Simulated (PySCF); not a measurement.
## Finite-field polarisability of Br⁺ (bromine, charge +1)

[Ar] 3d10 4s2 4p4, high-spin 3P determinant. Calculation: PySCF 2.14, in dyall-av2z (16s12p8d, 92 functions); the non-relativistic Hamiltonian (point nucleus). Frozen: [Ar] 3d10. Energy changes in a uniform field (μhartree):

```tsv
axis	F (au)	HF	MP2	CCSD	CCSD(T)
x	0.004	-98.576	-97.265	-97.124	-97.246
x	0.008	-394.328	-389.091	-388.527	-389.015
y	0.0039	-100.106	-100.533	-101.199	-101.371
y	0.0078	-400.492	-402.206	-404.874	-405.562
```

By symmetry the remaining axis equals x.

Derive α along x at CCSD(T) from the two fields.

With ΔE = −αF²/2 − γF⁴/24, α = −(16 ΔE(F) − ΔE(2F))/(6F²) = 12.16 bohr³.

And the mean polarisability at each level?

The components xx, yy, zz at CCSD(T) are 12.16, 13.33, 12.16, the third axis being equal by symmetry to one of the two computed. Means: HF 12.60, MP2 12.51, CCSD 12.53, CCSD(T) 12.55 bohr³.

A double-zeta set is small for polarisabilities.
